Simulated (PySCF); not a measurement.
Isomers of C2H9FGeSi. Level of theory: PBE0-D3(BJ)/def2-SVP geometry optimisation, gas phase in PySCF 2.14.0. One conformer each; no zero-point energy, no entropy. No frequencies were run at this level. Point groups hold within 0.08 Å.

**Question.** Rank from lowest to highest electronic energy at this level (kcal/mol).
A. `C[Si](C)(F)[GeH3]`
B. `[CH3:1][SiH2:2][C@H:3]([F:4])[GeH3:5]` with C1–Si2–C3–F4 -175°
C. `[CH3:1][SiH2:2][GeH2:3][CH2:4][F:5]` with C1–Si2–Ge3–C4 40°, Si2–Ge3–C4–F5 38°
D. `[CH3:1][C@H:2]([F:3])[GeH2:4][SiH3:5]` with C1–C2–Ge4–Si5 71°

**Answer.** A (0.0), C (56.3), D (60.8), B (64.7).

As drawn, the lowest has an Si–F bond, which the highest lacks.

| SMILES | E (Eh) | E rel (kcal/mol) | dipole (D) | point group | A, B, C (MHz) |
| --- | --- | --- | --- | --- | --- |
| C[Si](C)(F)[GeH3] | -2546.98949 | 0.0 | 1.95 | near Cs | 3239, 1309, 1278 |
| C[SiH2][GeH2][CH2]F | -2546.89984 | 56.3 | 1.39 | C1 | 2684, 1817, 1246 |
| C[C@H](F)[GeH2][SiH3] | -2546.89258 | 60.8 | 1.60 | C1 | 2991, 1647, 1373 |
| C[SiH2][C@H](F)[GeH3] | -2546.88633 | 64.7 | 2.12 | C1 | 3198, 1417, 1054 |

Timing: 4 timed runs behind this (PBE0-D3(BJ)/def2-SVP geometry optimisation; inputs of 14 atoms) took 92 s to 3 min of wall time each, on one thread of Arm Neoverse N1 or Arm Neoverse V2. The hosts were shared, so the times are rough.
